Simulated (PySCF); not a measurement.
These compounds are isomers of formula C₆H₄N₂O.

A. SMILES C(=C)(C#CC#N)NC=O
B. `N#Cc1cc(O)ccn1`
C. SMILES N1(C=O)C=CC(C#N)=C1

Spectrum 1. 13C{1H} NMR (computed): δ 170.0 (C), 157.5 (CH), 140.7 (C), 122.7 (C), 121.6 (CH), 117.8 (CH).

Spectrum 2. 13C{1H} NMR (computed): δ 157.2 (CH), 129.4 (C), 116.3 (CH2), 111.7 (C), 82.8 (C), 76.5 (C).

Spectrum 3. 13C{1H} NMR (computed): δ 161.9 (CH), 131.2 (CH), 124.9 (CH), 124.2 (CH), 119.2 (C), 107.0 (C).

[PySCF 2.14: coordinates at the GFN2-xTB level; NMR shieldings at PBE0/pcSseg-1/GIAO; J: B3LYP/pcJ-1 (spin–dipole term left out of most H,H and C,H couplings); one conformer; relativity neglected; rapidly exchanging positions averaged; no solvent]

Chemical shifts δ = σref − σ; 13C vs TMS, all at this level. Acid and N–H amide carbonyl carbons lie up to 10 ppm further downfield in solution (hydrogen bonding). Shifts are as computed. Against solution values, carbons near 30 ppm lie about +3 ppm off and those near 130 ppm about +5 ppm. Of 1211 compounds with measured shifts, 218 miss one by over three times the rms of a fit or turn the order of signals round; such compounds aren't used in these exercises.

Question: Match each spectrum to its structure.

Answer: 1–B, 2–A, 3–C.

- Spectrum 1 (B): 6 13C signals; δC 170.0 is an aromatic carbon bearing oxygen; δC 157.5 is an aromatic CH next to a ring nitrogen.
- Spectrum 2 (A): 6 13C signals; δC 157.2 is an amide carbonyl carbon; δC 129.4 is an alkene carbon bearing nitrogen.
- Spectrum 3 (C): 6 13C signals; δC 161.9 is an amide carbonyl carbon; δC 119.2 is a nitrile carbon.

Wall time of the runs with 13 atoms in the input: PBE0/pcSseg-1 NMR shielding (3 runs), 25 to 98 s each; B3LYP/pcJ-1 indirect spin-spin coupling (2 runs), 97 s to 1.8 min each. They ran on one thread of various Arm Neoverse and Intel Xeon processors (where recorded). This isn't a like-for-like benchmark. Some hosts were shared, so the times are rough.
